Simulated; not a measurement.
CH₂BNS⁻, that is BH2(NCS) with one electron more. Charge -1, multiplicity 2. Geometry B3LYP-D4/def2-TZVP, that of the neutral singlet; atoms count from 1.

Cartesian coordinates in Å:
```
B 1.0711 0.1917 0.4222
H 1.1848 0.6265 1.5243
H 2.0124 -0.0535 -0.2636
N -0.2144 -0.0391 -0.0849
C -1.3074 -0.2343 -0.5154
S -2.7467 -0.4913 -1.0825
```

The highest occupied level of the charge -1 doublet lies above zero (up to 0.96 eV). By energy differences its removal costs 0.81 eV (vertical, to the charge 0 singlet, at PBE0-D4/def2-TZVPD); a positive level beside a positive removal energy at the same level points to self-interaction error.

(1) Estimate the Mulliken populations from the PBE0/def2-TZVPD orbitals of the program.

(2) Where does the spin sit?

(3) And the Mayer bond orders between bonded heavy atoms (over 0.3)?

Answers

(1) 
```
atom  charge (e)  spin (α − β)
  B1       -0.55          0.77
  H2       -0.02         -0.04
  H3       -0.02         -0.04
  N4        0.15         -0.16
  C5        0.16          0.30
  S6       -0.71          0.17
```
Mulliken values and Mayer orders depend strongly on the basis. With diffuse functions, as here, like atoms can get unlike values, and bond orders can come out too low or too high.

(2) Summed by element: B 0.77, H -0.09, N -0.16, C 0.30, S 0.17, of 1 unpaired in all. Largest on single atoms: B1 0.77, C5 0.30, S6 0.17.

(3) B1–N4 1.34 (1.40 Å); N4–C5 2.42 (1.19 Å); C5–S6 1.34 (1.57 Å).
